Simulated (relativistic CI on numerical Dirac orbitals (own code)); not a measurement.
Radial Dirac CI calculation of Os.

Command:

```sh
python run_levels.py task.json out
```

Input:

```
atom Os  Z=76  charge=0  electrons=76
nucleus A=192  rms_radius_fm=5.4126
hamiltonian dirac-coulomb  breit=on  qed=on  c_scale=1
orbitals kli  potential=per-configuration
slater_scale 1
correlation none
mixing on
grid step=0.0125 r_max=389.1
scf mixing=0.4 start=green max_iterations=150 tolerance=2e-08 node_fill=0.05
configurations
  [Xe] 4f14 5d6 6s2
end
```

Output:

```
SCF 1: [Xe] 4f14 5d6 6s2
 iter      energy (Ha)   residual   last orbital (Ha)
    1    -17254.013212   2.47e+00     -0.53125
    2    -17270.133022   5.69e-01     -0.28316
    3    -17270.749214   3.08e-01     -0.33394
    4    -17270.987793   3.30e-02     -0.40560
    5    -17270.988494   4.17e-02     -0.40439
    6    -17270.988199   4.08e-03     -0.40410
    7    -17270.988076   3.22e-03     -0.40422
    8    -17270.987768   9.23e-04     -0.40538
    9    -17270.987687   3.10e-04     -0.40550
   10    -17270.987643   4.39e-05     -0.40558
   11    -17270.987643   4.90e-05     -0.40558
   12    -17270.987638   9.80e-06     -0.40557
   13    -17270.987639   3.58e-06     -0.40557
   14    -17270.987639   2.13e-06     -0.40557
   15    -17270.987639   6.01e-06     -0.40556
   16    -17270.987639   9.27e-06     -0.40557
   17    -17270.987641   6.14e-05     -0.40555
   18    -17270.987639   1.77e-05     -0.40556
   19    -17270.987638   3.19e-06     -0.40557
   20    -17270.987639   3.39e-07     -0.40557
   21    -17270.987639   1.97e-07     -0.40557
   22    -17270.987639   1.80e-08     -0.40557
orbital energies (Ha): 4f5/2 -2.1845  4f7/2 -2.0820  5s -3.5199  5p1/2 -2.3599  5p3/2 -1.9166  6s -0.4056  5d3/2 -0.4327  5d5/2 -0.3951
configuration averages (Ha): Dirac-Coulomb, Breit, QED
  5d6                         -17270.987639   18.874844   12.862514
levels: no., configuration, term, J, E (cm-1), weight
   1 5d6                    5D   4                0.0  0.91
   2 5d6                    5D   3             3506.1  0.96
   3 5d6                    5D   2             4237.3  0.83
   4 5d6                    5D   1             5659.1  0.89
   5 5d6                    5D   0             6048.3  0.88
   6 5d6                    3H   4            13994.5  0.32
   7 5d6                    3H   6            16184.9  0.89
   8 5d6                    3H   5            16349.7  0.63
   9 5d6                    3P   2            16482.5  0.71
  10 5d6                    3F   3            19065.4  0.61
  11 5d6                    3F   2            20006.2  0.85
  12 5d6                    3H   4            20781.9  0.54
  13 5d6                    1S   0            23302.2  0.50
  14 5d6                    3G   5            23374.3  0.63
lowest total energy -17239.369571 Ha
end: converged
```

Against the reference input this run has: end of the grid at 389.1 bohr. The reference run ends at -17239.369571 Ha with Breit and QED terms. The change (end of the grid at 389.1 bohr) leaves the energy and the levels as they were.

With so few configurations and no correlation, terms lie too far apart (by 10 to 50 % or more near neutrality), their order can be wrong, and levels of other configurations are missing. Terms and fine structure of an open d or f shell near neutrality can be off by tens of per cent either way.

Run time about 0.18 s of CPU on one thread of Neoverse-V2 (shared host).
